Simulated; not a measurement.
Consider the formal exchange of groups at the Se–C bond: `N#CC[SeH]` + `CBCl` → `CB(Cl)[SeH]` + acetonitrile.

Calculated with an electronic-structure code (gas phase, PBE0-D4/def2-TZVP geometries, no zero-point term in ΔE). CCSD(T)/CBS is the MP2 limit (def2-TZVPP, def2-QZVPP) plus CCSD(T) − MP2 in def2-TZVPP, frozen cores. This one scheme is used for every species. Functionals use def2-TZVPP. HSE06 is defined as in plane-wave codes. For Se outer-core shells are correlated without core-valence functions, which leaves a few kJ/mol of doubt a bond. Scalar relativity is left out up to krypton. Each species was taken in one conformer, which may not be the lowest.

Question: Is it downhill or uphill in electronic energy at CCSD(T)/CBS, and by how much? (Best estimate.)

Answer: The calculation gave: Downhill: ΔE = -33.5 kcal/mol.

Question: What do these levels give: BLYP-D4, r2SCAN0-D4, HSE06-D4, r2SCANh, CAM-B3LYP, HF/def2-TZVPP? (Best estimate.)

Answer: the program gave: BLYP-D4 -31.7, r2SCAN0-D4 -34.6, HSE06-D4 -34.0, r2SCANh -34.5, CAM-B3LYP -31.9, HF/def2-TZVPP -30.9 kcal/mol.

Largest T1 diagnostic among the species: 0.012.

At CCSD(T), def2-SVP lies −1.1 kcal/mol from the extrapolated value and def2-TZVPP +0.8 kcal/mol. In def2-TZVPP, CCSD(T) changes the Hartree–Fock value by −1.8 kcal/mol (the triples alone add −0.4 kcal/mol) and MP2 changes it by −2.9 kcal/mol. From BLYP to BHLYP (50 % exact exchange), in def2-TZVPP and without D4, ΔE moves by −1.0 kcal/mol.

Wall times of runs on species here (6 to 8 atoms): BLYP-D4/def2-TZVPP single point (4 runs), 0.45 to 2 s each; CCSD(T)/def2-SVP single point (4 runs), 0.4 to 4.3 s each; MP2/def2-QZVPP single point (3 runs), 9 to 19 s each; PBE0-D4/def2-TZVP vibrational analysis (4 runs), 12 to 99 s each. They ran on 2 to 4 threads of various Arm Neoverse and Intel Xeon processors (where recorded). Some hosts were shared, so the times are rough. The program was a development build.
